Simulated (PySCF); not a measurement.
CH$_{3}$, charge +1, singlet, at a GFN2-xTB geometry (a state made from the parent by changing its charge); PySCF with PBE0/6-31+G*, C-PCM(toluene).

Here is a job for PySCF.
```python
from pyscf import gto, scf, dft, solvent

mol = gto.M(
    atom='''
C     0.000000    0.000000    0.000000
H    -0.029199    1.102235   -0.007533
H     0.969176   -0.525803    0.007720
H    -0.939977   -0.576432   -0.000187
''',
    basis='6-31+g*',
    charge=1,
    spin=0,
    verbose=4,
)

mf = dft.RKS(mol)
mf.xc = 'pbe0'
mf = mf.PCM()
mf.with_solvent.method = 'C-PCM'
mf.with_solvent.eps = 2.3741
mf.kernel()
mf.analyze()
```

Problem. What does PySCF print? Leave out banner, timings and long lists.

Solution. 
```
PySCF version 2.14.0

[INPUT] verbose = 4
[INPUT] num. atoms = 4
[INPUT] num. electrons = 8
[INPUT] charge = 1
[INPUT] spin (= nelec alpha-beta = 2S) = 0
[INPUT] symmetry False subgroup None
[INPUT] Mole.unit = angstrom
[INPUT] Symbol           X                Y                Z      unit          X                Y                Z       unit  Magmom
[INPUT]  1 C      0.000000000000   0.000000000000   0.000000000000 AA    0.000000000000   0.000000000000   0.000000000000 Bohr   0.0
[INPUT]  2 H     -0.029199000000   1.102235000000  -0.007533000000 AA   -0.055178113111   2.082922274910  -0.014235306896 Bohr   0.0
[INPUT]  3 H      0.969176000000  -0.525803000000   0.007720000000 AA    1.831477206501  -0.993623665475   0.014588685682 Bohr   0.0
[INPUT]  4 H     -0.939977000000  -0.576432000000  -0.000187000000 AA   -1.776299093390  -1.089298609435  -0.000353378785 Bohr   0.0

nuclear repulsion = 9.46971225294272
number of shells = 14
number of NR pGTOs = 43
number of NR cGTOs = 24
basis = 6-31+g*
ecp = {}

******** <class 'pyscf.solvent._attach_solvent.PCMRKS'> ********
method = PCMRKS
initial guess = minao
damping factor = 0
level_shift factor = 0
DIIS = <class 'pyscf.scf.diis.CDIIS'>
diis_start_cycle = 1
diis_space = 8
diis_damp = 0
SCF conv_tol = 1e-09
SCF conv_tol_grad = None
SCF max_cycles = 50
direct_scf = True
direct_scf_tol = 1e-13
XC library pyscf.dft.libxc version 7.1.2
    S. Lehtola, C. Steigemann, M. J. T. Oliveira, and M. A. L. Marques,  SoftwareX 7, 1–5 (2018)
XC functionals = pbe0
    C. Adamo and V. Barone,  J. Chem. Phys. 110, 6158 (1999)
    M. Ernzerhof and G. E. Scuseria,  J. Chem. Phys. 110, 5029 (1999)
radial grids:
    Treutler-Ahlrichs [JCP 102, 346 (1995); DOI:10.1063/1.469408] (M4) radial grids

becke partition: Becke, JCP 88, 2547 (1988); DOI:10.1063/1.454033
pruning grids: <function nwchem_prune>
grids dens level: 3
symmetrized grids: False
atomic radii adjust function: <function treutler_atomic_radii_adjust>
small_rho_cutoff = 0
******** <class 'pyscf.solvent.pcm.PCM'> (In testing) ********

WARN: PCM is an experimental feature. It is still in testing.
Features and APIs may be changed in the future.

lebedev_order = 29 (302 grids per sphere)
eps = 2.3741
frozen = False
Set gradient conv threshold to 3.16228e-05
Initial guess from minao.
tot grids = 43544
PCM E_diel = -9.92795221246193e-05
Solvent Energy = -9.92795221246193e-05
init E= -39.5695176557529
  HOMO = -0.443820201640526  LUMO = -0.192962800219709  gap/eV = 6.82618
PCM E_diel = -0.0742908813860927
Solvent Energy = -0.0742908813860927
cycle= 1 E= -39.4663053175999  delta_E= 0.103  |g|= 0.269  |ddm|= 1.32
  HOMO = -0.710331611994477  LUMO = -0.40154823805547  gap/eV = 8.40242
PCM E_diel = -0.0733604867544028
Solvent Energy = -0.0733604867544028
cycle= 2 E= -39.4805694900434  delta_E= -0.0143  |g|= 0.203  |ddm|= 0.404
  HOMO = -0.654067164543045  LUMO = -0.332502847926508  gap/eV = 8.75021
PCM E_diel = -0.0734234728988557
Solvent Energy = -0.0734234728988557
cycle= 3 E= -39.4919331547654  delta_E= -0.0114  |g|= 0.00379  |ddm|= 0.159
  HOMO = -0.649026096641146  LUMO = -0.328376957760831  gap/eV = 8.72531
PCM E_diel = -0.0734203860080547
Solvent Energy = -0.0734203860080547
cycle= 4 E= -39.4919376633265  delta_E= -4.51e-06  |g|= 0.000446  |ddm|= 0.00556
  HOMO = -0.649016194564129  LUMO = -0.328286164055305  gap/eV = 8.72751
PCM E_diel = -0.0734198973360912
Solvent Energy = -0.0734198973360912
cycle= 5 E= -39.4919377206465  delta_E= -5.73e-08  |g|= 1.22e-05  |ddm|= 0.000655
  HOMO = -0.649014897767742  LUMO = -0.328284620151125  gap/eV = 8.72752
PCM E_diel = -0.073419894063819
Solvent Energy = -0.073419894063819
cycle= 6 E= -39.491937720714  delta_E= -6.75e-11  |g|= 4.84e-07  |ddm|= 3.16e-05
  HOMO = -0.649014829684949  LUMO = -0.328284390983111  gap/eV = 8.72752
PCM E_diel = -0.0734198955498998
Solvent Energy = -0.0734198955498998
Extra cycle  E= -39.4919377207141  delta_E= -1.14e-13  |g|= 3.15e-07  |ddm|= 6.93e-07
converged SCF energy = -39.4919377207141
**** SCF Summaries ****
Total Energy =                         -39.491937720714141
Nuclear Repulsion Energy =               9.469712252942715
One-electron Energy =                  -67.777904826954014
Two-electron Energy =                   18.889674748847060
Two-electron Coulomb Energy =           24.985618343277554
DFT Exchange-Correlation Energy =       -6.095943594430493
HOMO-LUMO gap [eV] =                     8.727519775879660
**** MO energy ****
MO #1   energy= -10.5454823267718  occ= 2
MO #2   energy= -0.917519996445669 occ= 2
MO #3   energy= -0.64901934775025  occ= 2
MO #4   energy= -0.649014829684949 occ= 2
MO #5   energy= -0.328284390983111 occ= 0
MO #6   energy= -0.0642845247201815 occ= 0
MO #7   energy= -0.00906420090542745 occ= 0
MO #8   energy= -0.00906229277510366 occ= 0
MO #9   energy= 0.013112559628468  occ= 0
MO #10  energy= 0.0544079554858275 occ= 0
MO #11  energy= 0.0544120870733853 occ= 0
MO #12  energy= 0.070934747446773  occ= 0
 ** Mulliken pop on meta-lowdin orthogonal AOs  **
 ** Mulliken pop  **
pop of  0 C 1s            1.99992
pop of  0 C 2s            1.21053
pop of  0 C 3s            0.00667
pop of  0 C 4s            0.00066
pop of  0 C 2px           1.23998
pop of  0 C 2py           1.23992
pop of  0 C 2pz           0.00008
pop of  0 C 3px           0.01088
pop of  0 C 3py           0.01089
pop of  0 C 3pz           0.00000
pop of  0 C 4px           0.00101
pop of  0 C 4py           0.00101
pop of  0 C 4pz           0.00000
pop of  0 C 3dxy          0.00355
pop of  0 C 3dyz          0.00000
pop of  0 C 3dz^2         0.00216
pop of  0 C 3dxz          0.00000
pop of  0 C 3dx2-y2       0.00355
pop of  1 H 1s            0.73751
pop of  1 H 2s            0.01890
pop of  2 H 1s            0.73748
pop of  2 H 2s            0.01890
pop of  3 H 1s            0.73749
pop of  3 H 2s            0.01890
 ** Mulliken atomic charges  **
charge of    0C =      0.26919
charge of    1H =      0.24359
charge of    2H =      0.24362
charge of    3H =      0.24361

WARN: System has nonzero charge 1; the dipole moment is origin-dependent.
Location of origin: [0. 0. 0.]

Dipole moment(X, Y, Z, Debye):  0.00009, -0.00017, -0.00000
```
